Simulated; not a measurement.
Coupled-cluster diagnostics for trans-NiH2(CO)2 (C2H2NiO2).

Geometry of the singlet (PBE-D4/def2-SVP):

```xyz
7

Ni   -0.0069    0.0055    0.0019
H     1.0273    1.0230   -0.4173
C    -0.5573   -0.1179   -1.6585
O    -0.9153   -0.2028   -2.7511
H    -1.0416   -1.0112    0.4215
C     0.5586    0.1168    1.6580
O     0.9353    0.1867    2.7454
```

Correlated methods freeze 9 core orbitals; core or outer-core shells of Ni are correlated, in sets that lack core-valence functions.

Estimate the CCSD(T) correlation energy, the shares of MP2 and (T), T1 and the reference's ⟨S²⟩ for: charge 0, singlet, own geometry in def2-TZVP; and the rough time on 2 threads of Intel Xeon Platinum 8375C on a shared host.


```
                          state      basis  correlation (eV)  MP2 share (%)  (T) share (%)     T1  ⟨S²⟩ (pure)  wall time
charge 0, singlet, own geometry  def2-TZVP           -40.961          101.0            4.8  0.049  0.00 (0.00)    3.1 min
```
Customary marks for T1 are 0.02 (closed shells), 0.045 (open shells) and about 0.05 (3d metals). T1 exceeds 0.02 in 1 of 1 rows and 0.045 in 1; the higher it lies, the less the single-reference result can be trusted.
